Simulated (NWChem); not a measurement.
```tsv
	SMILES	formula	geometry optimised at
A	[Cl][Ge]([CH3])([CH3])[CH3]	C3H9ClGe	PBE0/def2-SVP
B	N1=C[SiH2]C1	C2H5NSi	PBE0/def2-SVP
C	[OH][W](=[NH])(=[NH])[NH2]	WN3H5O	PBE0/def2-SVP
D	[Sn]([SH])[SH]	SnH2S2, singlet	PBE0/def2-SVP
```

Task: Rank by dipole moment, lowest first, as NWChem gives it at B3LYP/def2-SVP; def2 core potentials past Kr. Flexible species stand in one conformer each, which need not be the lowest.

Result: C (1.12 D), B (1.63 D), A (2.67 D), D (3.00 D)
